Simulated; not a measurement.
Computed with an electronic-structure code on PBE0-D4/def2-TZVP structures; ΔE is electronic, products minus reactants. CCSD(T)/CBS is the MP2 limit (def2-TZVPP, def2-QZVPP) plus CCSD(T) − MP2 in def2-TZVPP, frozen cores. Functionals use def2-TZVPP. HSE06 is defined as in plane-wave codes. Elements past krypton have def2 core potentials. For Ga, Te outer-core shells are correlated without core-valence functions, which leaves a few kJ/mol of doubt a bond. Scalar relativity is left out up to krypton.

Consider the redistribution: `[CH3][Ga]([CH3])[TeH]` + `FB1N[SiH2]1` → `[TeH]B1N[SiH2]1` + `[CH3][Ga]([CH3])[F]`.

| level | ΔE (kJ/mol) | difference from CCSD(T)/CBS |
| --- | --- | --- |
| LDA (SPW92) | 81.4 | 7.4 |
| B97M-V | 74.4 | 0.4 |
| ωB97X-V | 73.0 | -1.0 |
| PBE | 73.6 | -0.4 |
| r2SCAN | 74.9 | 0.9 |
| r2SCANh | 77.1 | 3.1 |
| HSE06 | 79.0 | 5.0 |
| BHLYP | 83.2 | 9.2 |
| CAM-B3LYP | 76.9 | 2.9 |
| RPA@PBE/def2-TZVPP | 69.4 | -4.6 |
| HF/def2-SVP | 89.3 | 15.3 |
| MP2/def2-TZVPP | 70.5 | -3.5 |
| SCS-MP2/def2-TZVPP | 70.0 | -4.0 |
| CCSD/def2-TZVPP | 75.8 | 1.8 |
| HF/CBS(def2) | 87.5 | 13.5 |
| CCSD/CBS(def2) | 76.6 | 2.6 |
| CCSD(T)/CBS | 74.0 | 0 |

Largest T1 diagnostic among the species: 0.014.

From BLYP to BHLYP (50 % exact exchange), in def2-TZVPP and without D4, ΔE moves by +9.9 kJ/mol. At CCSD(T), def2-SVP lies +3.2 kJ/mol from the extrapolated value and def2-TZVPP −0.8 kJ/mol.

CCSD(T)/CBS has its own doubt, a few kJ/mol and more with outer-core shells, so smaller differences from it don't rank the levels.

Wall times of runs on species here (7 to 11 atoms): PBE0-D4/def2-TZVPP single point (4 runs), 1.5 to 4.3 s each; wB97X-V/def2-TZVPP single point (4 runs), 3.4 to 12 s each; PBE0-D4/def2-TZVP relaxation (4 runs), 7.5 to 36 s each; PBE0-D4/def2-TZVP vibrational analysis (4 runs), 67 s to 3 min each. They ran on 2 to 4 threads of Arm Neoverse V1 (where recorded). Some hosts were shared, so the times are rough. The program was a development build.
